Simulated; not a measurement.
Species: the thorium ion Th+. Configuration: [Rn] 6d1 7s2.

Method: scalar-relativistic Kohn-Sham, r2SCAN, spin-unpolarised, spherical densities, finite nucleus; meta-GGA in the generalised Kohn-Sham scheme; Fermi nuclear charge, rms radius 5.7848 fm; computed with a radial shooting solver on a logarithmic mesh with Libxc functionals.

Energy parts (hartree):
part                       energy
total                 -26436.3801
kinetic                30783.4022
electron-nucleus      -66613.4884
Hartree                 9847.2357
exchange-correlation    -453.5296

Orbitals (lengths in bohr, moments of r in powers of bohr; <r^-3> diverges for s and p1/2; r(90%) holds 90 % of the orbital's charge):
orbital  occ.  eigenvalue (hartree)  r(90%)      <r^2>   <1/r>  <r^-3>
1s          2             -4044.054  0.0261  0.0002786   117.9       -
2s          2             -751.4793  0.0924   0.004173   27.80       -
2p          6             -629.2117  0.0897   0.003690   23.49   43300
3s          2             -189.0930   0.224    0.02669   10.28       -
3p          6             -154.8228   0.234    0.02841   9.053   10440
3d         10             -123.9233   0.220    0.02365   8.411    1179
4s          2             -48.06839   0.474     0.1240   4.468       -
4p          6             -36.82020   0.514     0.1439   3.957    2707
4d         10             -25.06726   0.548     0.1580   3.571   277.7
4f         14             -12.50536   0.576     0.1611   3.219   61.05
5s          2             -10.84451   0.987     0.5461   1.985       -
5p          6              -7.42223    1.12     0.6920   1.721   613.3
5d         10              -3.68433    1.35     0.9803   1.420   50.90
6s          2              -1.99972    2.18      2.647  0.8538       -
6p          6              -1.15297    2.68      3.909  0.6923   104.2
7s          2              -0.37269    5.34      15.67  0.3358       -
6d          1              -0.34562    4.30      9.372  0.4491   4.869

The highest occupied level is 6d at -9.405 eV. The density falls to 0.001 e/bohr^3 at r = 5.13 bohr. The electron density at the nucleus is 5.726e+06 e/bohr^3 (large components only).

Time and hardware: the calculation behind this needed 0.14 s of wall time on one thread (processor not recorded).
